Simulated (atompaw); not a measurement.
# Building the PAW (atompaw) potential for magnesium (PBE, non-relativistic).

Input for atompaw 4.2.0.5:

```
Mg 12
GGA-PBE loggrid 1500 logderivrange -9 5 351
3 3 0 0 0 0
3 0 1
3 1 0
0 0 0
c
v
v
v
v
2
1.25 1.15 0.90 1.10
n
n
y
0.5
y
2.8
n
custom polynom2 7 10 vanderbiltortho gaussian
bessel
0.85
1.20
0.85
1.25
1.10
1.10
PWSCFOUT
UPFDX 0.0125d0 UPFXMIN -7.d0 UPFZMESH 12.d0
END
```

Command:

```bash
atompaw < Mg.input > Mg.log
```

Output (summary file):

```
Completed calculations for Mg (AE)

 Exchange-correlation type: GGA, Perdew-Burke-Ernzerhof

 Radial integration grid is logarithmic
 r0 =   6.5145318E-04 h =   7.8174382E-03   n =      1500 rmax =   8.0000000E+01

 Non-relativistic calculation

 AEatom converged in  21 iterations
   nz     =  12.00
   delta  =       4.650523130874E-17

 All Electron Orbital energies:
  n  l      occupancy      energy
  1  0      2.0000000E+00 -9.3078365E+01
  2  0      2.0000000E+00 -6.5125439E+00
  3  0      1.0000000E+00 -8.3500002E-01
  2  1      6.0000000E+00 -4.0942087E+00
  3  1      0.0000000E+00 -5.1838241E-01

 Total energy
   Total                    :     -399.32601604439833

 ---
 Completed calculations for Mg (SC)

 Exchange-correlation type: GGA, Perdew-Burke-Ernzerhof

 Radial integration grid is logarithmic
 r0 =   6.5145318E-04 h =   7.8174382E-03   n =      1500 rmax =   8.0000000E+01

 Non-relativistic calculation

 SCatom converged in   1 iterations
   nz     =  12.00
   delta  =       4.816220794535E-18

 Valence Electron Orbital energies:
  n  l      occupancy      energy
   2  0      2.0000000E+00 -6.5125439E+00
   3  0      1.0000000E+00 -8.3500002E-01
   2  1      6.0000000E+00 -4.0942087E+00
   3  1      0.0000000E+00 -5.1838241E-01

 Total energy
   Total                    :     -399.32601604293313
   Valence                  :     -140.53008868058100

 PAW parameters:
       lmax =            2
         rc =    1.2493662016661298
        irc =          968
   rc_shape =    1.1553688038296428
    rc_vloc =   0.89951577146663542
    rc_core =    1.1023980993389295
   Vloc: truncated form - Vps(r)=A.sin(qr)/r for r<rc
   Projector type: improved polynomial pseudization + Vanderbilt ortho.
   Gaussian compensation charge shape with gausstol =   1.0000E-04

 Number of basis functions     6
 No.   n  nodes  l      Energy         Cp coeff         Occ
  1    2    1    0   -0.6512544E+01  0.1776893E-01  0.2000000E+01
  2    3    2    0   -0.8350000E+00  0.2244870E+02  0.1000000E+01
  3    2    0    1   -0.4094209E+01 -0.1724221E+00  0.6000000E+01
  4    3    1    1   -0.5183824E+00  0.4751419E+02  0.0000000E+00
  5  999    0    2    0.5000000E+00 -0.5053235E+03  0.0000000E+00
  6  999    1    2    0.2800000E+01 -0.2471386E+03  0.0000000E+00

 Eigenvalues of overlap operator (in the basis of projectors):
    1        1.14062320E+00
    2        1.76429804E+00
    3        4.42618259E+00
    4        3.61297397E+04
    5        6.92431053E+04
    6        1.31433629E+07

 Orbital leakage outside PAW augmentation regions
   orb  is_core?  %out_of_sphere
   1 0    T           0.00
   2 0    F           5.71
   3 0    F          95.89
   2 1    F           7.85
   3 1    F          97.49

 Summary of PAW energies
   Total valence energy     :   -140.53047929566631
   Smooth energy            :     83.18198869030076
   One center               :   -223.71246798596707
   Smooth kinetic           :     50.70360180817916
   Vloc energy              :      7.32254308849552
   Smooth exch-corr         :     -7.12556581985838
   One-center xc            :    -25.10709849730809
```

The run took about 0.35 s on one core of a shared server CPU.
